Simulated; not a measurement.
`[AlH2][O][AlH2]` + ethanol → `CC[O][AlH2]` + `[OH][AlH2]` at 500 K and 1 bar (ligand exchange at the Al–O bond).

Gas-phase electronic energies from the program, PBE0-D4/def2-TZVP geometries. CBS: MP2 limit from def2 TZ/QZ plus the TZ coupled-cluster correction, frozen cores. This one scheme is used for every species. Each species was taken in one conformer, which may not be the lowest.

```tsv
species	CCSD(T)/CBS energy (Eh)	H − E (kJ/mol)	S (J/(mol·K))
`[AlH2][O][AlH2]`	-561.69291	120.2	358.4
`CCO`	-154.88256	240.4	310.3
`CC[O][AlH2]`	-397.53493	262.8	387.8
`[OH][AlH2]`	-319.03157	95.7	286.7
```

H − E and S are ideal-gas, rigid-rotor, harmonic terms from PBE0-D4/def2-TZVP, for one conformer and one mirror image of each species. 1 Eh = 2625.50 kJ/mol, R = 8.31446 J/(mol·K).

By hand: ΔE, ΔH, ΔS and ΔG.

ΔE = (-397.53493) + (-319.03157) − (-561.69291) − (-154.88256) = 0.00897 Eh = 23.6 kJ/mol. Δ(H − E) = 262.8 + 95.7 − 120.2 − 240.4 = -2.1, so ΔH = 21.5 kJ/mol. ΔS = 387.8 + 286.7 − 358.4 − 310.3 = 5.8 J/(mol·K). ΔG = 21.5 − 500 × (5.8)/1000 = 18.6 kJ/mol.

By hand: the equilibrium constant, and the temperature at which ΔG would vanish if ΔH and ΔS stayed fixed.

log₁₀ K = −ΔG/(RT ln 10) = -1.9. ΔG = 0 at ΔH/ΔS = 3707 K, far beyond where these terms or the molecules hold.

The number of gas molecules stays the same, so ΔS is small and ΔH decides. A doubt of 5 kJ/mol in ΔE shifts log₁₀ K by 0.5 here. Other conformers and mirror images would add mixing entropy, several J/(mol·K) or more a flexible species. Modes under 60 cm⁻¹, often nearly free rotors, make the harmonic entropy too high. These are equilibria of isolated gas molecules and say nothing of rates. Largest T1 diagnostic: 0.013 (customary marks: 0.02 for closed shells, 0.045 for open ones).

Wall-clock times of runs on species here (5 to 11 atoms): PBE0-D4/def2-TZVP relaxation (4 runs), 2.9 to 45 s each; PBE0-D4/def2-TZVP vibrational analysis (4 runs), 22 s to 3.3 min each. They ran on 2 threads of Arm Neoverse V1 (where recorded). Some hosts were shared, and the program was a development build.
